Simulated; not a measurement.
The numbers below are computed, except where a source is named.
Bk V, 93 electrons, occupied as [Rn] 5f7. Code: a radial shooting solver on a logarithmic mesh with Libxc functionals. Model: non-relativistic Kohn-Sham, LDA (Slater exchange, Perdew-Wang correlation), spin-polarised, spherical densities, point nucleus; open shells are filled with parallel spins first (spin-orbit coupling, left out, can overturn this in heavy ions); relativity is left out, which matters for an element this heavy.

Radial electron density D(r) = 4 pi r^2 rho(r):

| r (bohr) | D(r) (e/bohr) | spin D(r) |
|---|---|---|
| 0.0005185 | 2.014 | -0.00000135 |
| 0.0006971 | 3.516 | -0.00000235 |
| 0.0009297 | 5.978 | -0.00000400 |
| 0.00125 | 10.16 | -0.00000680 |
| 0.001667 | 16.66 | -0.0000111 |
| 0.002241 | 26.95 | -0.0000180 |
| 0.003014 | 41.96 | -0.0000280 |
| 0.004019 | 61.48 | -0.0000412 |
| 0.005404 | 85.23 | -0.0000576 |
| 0.007208 | 107.7 | -0.0000757 |
| 0.00969 | 123.3 | -0.0000994 |
| 0.01303 | 125.5 | -0.000151 |
| 0.01738 | 119.0 | -0.000301 |
| 0.02336 | 121.1 | -0.000732 |
| 0.03116 | 146.1 | -0.00155 |
| 0.04189 | 177.6 | -0.00125 |
| 0.05632 | 176.6 | 0.0129 |
| 0.07512 | 157.8 | 0.0952 |
| 0.101 | 170.8 | 0.411 |
| 0.1347 | 173.4 | 1.14 |
| 0.1811 | 128.9 | 2.09 |
| 0.2435 | 129.5 | 2.02 |
| 0.3248 | 123.7 | 0.498 |
| 0.4366 | 61.97 | 0.393 |
| 0.5824 | 45.71 | 4.20 |
| 0.783 | 40.04 | 7.99 |
| 1.053 | 20.72 | 6.92 |
| 1.404 | 12.01 | 3.40 |
| 1.888 | 5.850 | 0.822 |
| 2.518 | 1.399 | 0.0670 |
| 3.385 | 0.1150 | -0.00267 |
| 4.551 | 0.002506 | -0.000222 |

D(r) has 5 maxima, at r = 0.0117, 0.0480, 0.119, 0.279, 0.641 bohr, and minima at 0.0197, 0.0788, 0.206, 0.551 bohr, inside which lie 1.90, 11.42, 31.02, 62.39 electrons.

Cost: the calculation behind this needed 0.35 s on one thread (processor not recorded).
